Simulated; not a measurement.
`C[O][GaH][OH]` → `[CH2]` (triplet) + `[OH][GaH][OH]`  (formal loss of a carbene)

Gas-phase electronic energies from the program, PBE0-D4/def2-TZVP geometries. CBS: MP2 limit from def2 TZ/QZ plus the TZ coupled-cluster correction, frozen cores. This one scheme is used for every species. Functionals use def2-TZVPP. HSE06 is defined as in plane-wave codes. Triplets are unrestricted, without spin–orbit coupling. For Ga outer-core shells are correlated without core-valence functions, which leaves a few kJ/mol of doubt a bond. Scalar relativity is left out up to krypton. Each species was taken in one conformer, which may not be the lowest.

`C[O][GaH][OH]`:

```xyz
9

C     0.825   -0.500   -1.177
O     0.532   -0.975    0.116
Ga   -0.502   -0.096    1.254
O    -1.121    1.438    0.578
H     1.907   -0.370   -1.285
H     0.341    0.456   -1.404
H     0.497   -1.235   -1.921
H    -0.794   -0.654    2.666
H    -1.685    1.936    1.172
```

`[CH2]` (triplet):

```xyz
3

C     0.011   -0.165   -0.221
H    -0.460    0.782   -0.435
H     0.448   -0.617    0.656
```

`[OH][GaH][OH]`:

Z-matrix (Å, degrees):
```
Ga
O 1 1.777
O 1 1.786 2 112.5
H 1 1.547 2 121.7 3 180.0
H 2 0.960 1 112.6 3 0.0
H 3 0.959 1 114.9 2 -180.0
```

Problem. Is it downhill or uphill in electronic energy at CCSD(T)/CBS, and by how much? (Best estimate.)

Solution. The calculation gave: Uphill: ΔE = +373.1 kJ/mol.

Problem. What do these levels give: PBE0-D4, HSE06-D4, ωB97X-V, r2SCAN, BHLYP, CCSD/CBS(def2)? (Estimate.)

Solution. The calculation gave: PBE0-D4 373.0, HSE06-D4 373.4, ωB97X-V 389.2, r2SCAN 352.5, BHLYP 354.9, CCSD/CBS(def2) 362.5 kJ/mol.

Problem. What do rigid-rotor, harmonic-oscillator terms from PBE0-D4/def2-TZVP frequencies (298.15 K, 1 bar) make of the CCSD(T)/CBS value? (Best estimate.)

Solution. The program gave: ΔZPE = -28.5 kJ/mol, ΔH = +350.1 kJ/mol, ΔS = 152 J/(mol·K), ΔG = +304.7 kJ/mol. Open shells count their whole term as degenerate.

Largest T1 diagnostic among the species: 0.015.

The D4 term adds +9.3 kJ/mol with B3LYP and +5.0 kJ/mol with PBE0; it sums over pairs of atoms, weighted by their polarisabilities, and B3LYP, whose exchange is more repulsive, gets the larger term. At CCSD(T), def2-SVP lies −6.0 kJ/mol from the extrapolated value and def2-TZVPP −8.4 kJ/mol.

B3LYP here is the variant with VWN-RPA as its local correlation; programs differ in this.

Wall-clock times of runs on species here (3 to 9 atoms): PBE0-D4/def2-TZVPP single point (3 runs), 0.5 to 3 s each on 2 to 4 threads; CCSD(T)/def2-SVP single point (3 runs), 0.46 to 7 s each on 2 to 4 threads; wB97X-V/def2-TZVPP single point (3 runs), 0.96 to 7.5 s each on 2 to 4 threads; CCSD(T)/def2-TZVPP single point (3 runs), 1 to 15 s each on 2 to 4 threads, plus one NVIDIA H100 GPU for one of the runs; PBE0-D4/def2-TZVP relaxation (3 runs), 2.4 to 39 s each on 2 to 4 threads, plus one NVIDIA H100 GPU for one of the runs; PBE0-D4/def2-TZVP vibrational analysis (3 runs), 1.9 s to 2.4 min each on 2 to 4 threads, plus one NVIDIA H100 GPU for one of the runs. They ran on AMD EPYC 7R13 or Arm Neoverse V1. The hosts and some GPUs were shared, and the program was a development build.
